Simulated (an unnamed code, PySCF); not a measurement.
Pulling on the B1–H2 bond in BClH2 (SMILES BCl) (multiplicity 1 held, fragments rigid). Energies count from the point at 1.185 Å.
Geometry at that point (charge 0, multiplicity 1):
```xyz
4

B     -0.01675    -0.39901    -1.11834
H     -1.06560    -0.49000    -1.66306
H      1.01635    -0.68324    -1.62530
Cl     0.00782     0.18637     0.52236
```

Unrestricted levels (U-) break spin symmetry where that is lower. Active spaces are followed from a long bond inwards. Levels need not reach the same state.

Frozen-core correlation. Rows in 3-21G, 6-31G* carry no dispersion term and start afresh at each structure (6-31G* with six Cartesian d functions). MP2/6-31G* freezes PySCF's default core.

The values were computed with the unnamed code; PySCF for 3-21G rows, 6-31G* rows.

Other levels give for the energy at R = 3.793 Å: U-PBE/cc-pV(T+d)Z 4.533; U-B3LYP/cc-pV(T+d)Z 4.695; U-wB97X-V/cc-pV(T+d)Z 4.774; FIC-MRCISD+Q on CASSCF(2,2)/cc-pV(T+d)Z 4.699 eV.

Q: What do these common cheap choices give for the same quantity: R-HF/3-21G, R-HF/6-31G*, U-HF/6-31G*, R-B3LYP/6-31G*, U-B3LYP/6-31G*, R-MP2/6-31G*?

A: R-HF/3-21G 8.228; R-HF/6-31G* 8.115; U-HF/6-31G* 3.860; R-B3LYP/6-31G* 6.267; U-B3LYP/6-31G* 4.756; R-MP2/6-31G* 6.039 eV. They span 3.860 to 8.228 eV.

Doubts at one or more of the structures used: a restricted determinant that unrestricted orbitals would lower (R-HF/3-21G, R-HF/6-31G*, R-B3LYP/6-31G*, R-MP2/6-31G*); a spin-contaminated determinant (U-HF/6-31G*, U-B3LYP/6-31G*, U-PBE/cc-pV(T+d)Z, U-B3LYP/cc-pV(T+d)Z, U-wB97X-V/cc-pV(T+d)Z).
